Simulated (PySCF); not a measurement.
**Correlation energy of Be (beryllium, neutral)**

[He] 2s1 2p1, high-spin 3P determinant (an excited configuration). All numbers are calculated (PySCF 2.14, no relativity, point nucleus, in dyall-av2z). Frozen: 1s2; 2 electrons correlated; the 5 highest virtual orbitals of each spin left out.

With two correlated electrons CCSD is exact within the correlated space (frozen core and kept virtual orbitals).

```json
{"level": "CCSD", "correlation energy (mhartree)": "-4.67"}
```

Diagnostics: T1 = 0.0039, D1 = 0.0057, largest double amplitude 0.030.

Q: Is a single reference adequate?

A: Yes: T1 lies below 0.03 and no double amplitude reaches 0.07.
